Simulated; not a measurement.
Reactions of C$_{2}$H$_{6}$F$_{2}$Ge (`[CH3][GeH2][CH](F)F`).

Isolated molecules relaxed with PBE0-D4/def2-TZVP; ΔE leaves out vibrations. CCSD(T)/CBS is the MP2 limit (def2-TZVPP, def2-QZVPP) plus CCSD(T) − MP2 in def2-TZVPP, frozen cores. This one scheme is used for every species, atoms too. DFT in def2-TZVPP. Open shells (•) are unrestricted, without spin–orbit coupling. Spin–orbit coupling would lower the free atoms: a little for C, F; clearly for Ge. For Ge, Se outer-core shells are correlated without core-valence functions, so the limit isn't a true one: a few kJ/mol of doubt a bond, and 10 to 20 or more in all where bonds break to atoms. Scalar relativity is left out up to krypton. One conformer a species, not always the lowest.

```tsv
reaction	B2PLYP (kcal/mol)	ωB97X-V (kcal/mol)	ωB97M-V (kcal/mol)	CCSD(T)/CBS(def2) (kcal/mol)
`[CH3][GeH2][CH](F)F` → `F[CH]F`• + `[CH3][GeH2]`•	72.1	76.7	75.9	78.0
`[CH3][GeH2][CH](F)F` + H₂ → `FCF` + `[CH3][GeH3]`	-14.6	-13.4	-13.0	-13.3
`[CH3][GeH2][CH](F)F` + `C[SeH]` → `[CH3][GeH2][Se]C` + `FCF`	-23.2	-22.2	-22.3	-23.8
`[CH3][GeH2][CH](F)F` + `N[BH][GeH3]` → `CN[BH][GeH3]` + `F[CH](F)[GeH3]`	15.4	14.9	15.6	15.6
`[CH3][GeH2][CH](F)F` + `BO` → `B[O][GeH2][CH3]` + `FCF`	-16.8	-15.9	-15.3	-16.1
`[CH3][GeH2][CH](F)F` + `FC(F)(F)[SeH]` → `[CH3][GeH2][SeH]` + `FC(F)C(F)(F)F`	-29.9	-29.9	-29.8	-30.6
`[CH3][GeH2][CH](F)F` → `F[CH](F)[GeH3]` + `[CH2]` (triplet)	109.8	114.2	112.5	112.3
`[CH3][GeH2][CH](F)F` + `BOCF` → `B[O][GeH2][CH3]` + `FCC(F)F`	-24.2	-23.7	-23.8	-24.6
`[CH3][GeH2][CH](F)F` → 2 C• + 2 F• + Ge• + 6 H•	902.2	917.1	912.6	914.7
`[CH3][GeH2][CH](F)F` → `[CH3][GeH2][F]` + `[CH]F`	58.9	61.7	60.0	59.2
```

Largest T1 diagnostic: 0.018, for `[CH]F`.

Wall times of runs on species here (2 to 12 atoms): PBE0-D4/def2-TZVPP single point (21 runs), 0.05 to 8.5 s each; wB97M-V/def2-TZVPP single point (21 runs), 0.15 to 26 s each; PBE0-D4/def2-TZVP relaxation (21 runs), 0.15 s to 2.6 min each; PBE0-D4/def2-TZVP vibrational analysis (18 runs), 0.15 s to 7.1 min each. They ran on 2 to 4 threads of various AMD EPYC, Arm Neoverse and Intel Xeon processors (where recorded). Some hosts were shared, and the program was a development build.
